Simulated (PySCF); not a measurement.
C$_{3}$H$_{7}$O (SMILES C[CH]CO), doublet, at a GFN2-xTB geometry.

Input for PySCF:
```python
from pyscf import gto, scf, dft, solvent

mol = gto.Mole()
mol.atom = '''
    C    -1.89175364   -0.25111454    0.13756691
    C    -0.54278286    0.34096135    0.24425615
    C     0.62959576   -0.25723789   -0.42940621
    O     1.86502341    0.25776753    0.01402311
    H    -1.83900971   -1.27983539   -0.21291529
    H    -2.40551218   -0.22914725    1.10108824
    H    -2.52179415    0.31157393   -0.56172271
    H    -0.42720184    1.30971653    0.69991950
    H     0.60850591   -1.35748450   -0.31611433
    H     0.61978448   -0.05607560   -1.51443981
    H     1.87468477    0.24345857    0.97749831
'''
mol.basis = '6-31g*'
mol.spin = 1
mol.verbose = 4
mol.build()

mf = dft.UKS(mol)
mf.xc = 'm062x'
mf = mf.PCM()
mf.with_solvent.method = 'IEF-PCM'
mf.with_solvent.eps = 46.826
mf.with_solvent.r_probe = 0.5
mf.kernel()
```

Problem. What Mulliken (on the basis functions themselves) charges in atom order does M062X/6-31G*, IEF-PCM(dimethylsulfoxide) in PySCF give?

Solution. C1 -0.53, C2 -0.15, C3 -0.05, O4 -0.68, H5 0.17, H6 0.18, H7 0.18, H8 0.16, H9 0.14, H10 0.16, H11 0.42

Problem. Give the HOMO energy at the level M062X/6-31G*, IEF-PCM(dimethylsulfoxide).

Solution. -6.40 eV

These values belong to the state on which the SCF converged, which isn't shown to be the lowest.
